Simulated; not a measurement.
Born–Oppenheimer molecular dynamics of CH4NSb (7 atoms, charge 0, multiplicity 1). It starts at the highest image of a converged band. Of that band: Neighbouring images differ by up to 1.7 eV, so the band resolves the path poorly. A vibrational analysis at the climbing image gives one clearly imaginary mode, 1929i cm⁻¹: a first-order saddle point.

Method: RKS B3LYP-D4/def2-SVP.

```
ensemble                      : NVE (velocity Verlet)
time step                     : 0.5 fs
steps asked                   : 155
starting velocities drawn for : 100 K
seed                          : 12141
```

First frame:

```xyz
7
Properties=species:S:1:pos:R:3
C -0.887 -0.377 -1.148
N -0.712 -0.556 0.123
Sb 1.128 -0.160 1.343
H -1.762 -0.890 -0.328
H -0.106 0.025 -1.842
H 0.483 1.347 1.879
H 1.856 0.609 -0.027
```

How far do the bonds stretch over the last three quarters of this one trajectory? (Pairs bonded in most of those frames.)


```csv
bond,mean (Å),spread (Å),shortest,longest
C1–N2,1.267,0.038,1.19,1.35
C1–H5,1.170,0.130,0.93,1.47
N2–Sb3,2.125,0.059,2.06,2.22
Sb3–H6,1.728,0.005,1.72,1.74
Sb3–H7,1.753,0.023,1.69,1.80
```

Mean temperature of the second half: 2385 K. The conserved energy stayed within 4.6 meV per atom of its start (net change 0.31 meV per atom), so there is no drift, though single steps change it by up to 27 meV in the whole system, a sign of fast motions only just resolved. The system heated up, since it started high on the potential surface and ran downhill. A run of 0.077 ps of so small a system gives no equilibrium averages. The orbitals stay closed-shell, which can raise the energy where a bond breaks towards radicals; this wasn't checked here.

Time of the run: 5.9 min on 1 thread of Intel(R) Xeon(R) Platinum 8488C (Sapphire Rapids), on a shared host, peak memory 0.24 GiB.
